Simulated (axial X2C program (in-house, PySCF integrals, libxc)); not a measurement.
**Curves of IBkI⁺ from open-shell CI on f8 s0**

Calculated with an in-house all-electron X2C program for linear molecules (integrals from PySCF): two-component X2C with atomic mean-field Coulomb and Gaunt terms, basis I dyall-v3z, Bk dyall-v3z (cores contracted in-house). Orbitals come from Hartree–Fock averaged over the configuration Bk f8 s0; CI then distributes these electrons over the f, s shells of Bk.

Scan along the symmetric stretch (R is each bond); masses I 126.904 u, Bk 247.070 u, I 126.904 u. Energies in cm⁻¹ from the lowest point; levels are followed by energy order within each Ω. Lowest level at 2.868 Å: 100% f8.

| R (Å) | (1)Ω=6 | (1)Ω=5 | (1)Ω=4 | (1)Ω=3 | (1)Ω=2 | (1)Ω=1 | (1)Ω=0 |
| --- | --- | --- | --- | --- | --- | --- | --- |
| 2.667 | 5106 | 5701 | 6301 | 6916 | 7512 | 7997 | 8198 |
| 2.768 | 1219 | 1875 | 2521 | 3166 | 3780 | 4274 | 4477 |
| 2.868 | 0 | 689 | 1358 | 2016 | 2633 | 3122 | 3322 |
| 2.983 | 922 | 1627 | 2304 | 2962 | 3569 | 4042 | 4233 |
| 3.097 | 3542 | 4247 | 4920 | 5566 | 6155 | 6606 | 6785 |
| 3.226 | 7840 | 8533 | 9191 | 9817 | 10377 | 10798 | 10962 |
| 3.384 | 14213 | 14880 | 15511 | 16103 | 16624 | 17005 | 17151 |

(1) Fit the curves (1)Ω=6, (1)Ω=5, (1)Ω=4, (1)Ω=3, (1)Ω=2, (1)Ω=1, (1)Ω=0 near their minima.

The 7 lowest curves are shown; the next is (2)Ω=5, from 5389 cm⁻¹.

There is no dynamic correlation: spin–orbit spacings and, for f shells, spacings inside one term are the most reliable numbers, splittings between terms come out too wide, and energies between configurations are not reliable, so the lowest level need not be the ground state of the molecule. At most 4 roots were kept for each Ω > 0 (twice that for Ω = 0) within 2.2 eV of the lowest, so higher up levels can be missing between those listed; levels with Ω > 0 are doubly degenerate and listed once, Ω = 0 levels singly. States that fill the shells left empty in the average are placed too high. The molecule was held linear; bending was not examined.

## Answers

(1) From the open-shell CI curves, Te from the lowest:

```
 level  Te (cm⁻¹)  Re (Å)  ωe (cm⁻¹)
(1)Ω=6          0   2.877      156.4
(1)Ω=5        691   2.876      155.9
(1)Ω=4       1361   2.875      155.5
(1)Ω=3       2019   2.875      155.1
(1)Ω=2       2636   2.875      154.6
(1)Ω=1       3124   2.875      154.1
(1)Ω=0       3324   2.876      153.8
```

Without dynamic correlation distances can be off by several hundredths of an Å (long for ionic bonds, short for multiple bonds) and the wavenumbers are rough.

Run times: 8 timed runs behind this (inputs of 3 atoms) took 19 s to 6.1 min of wall time each (median 31 s), on one thread of Arm Neoverse N1. The hosts were shared with other jobs.
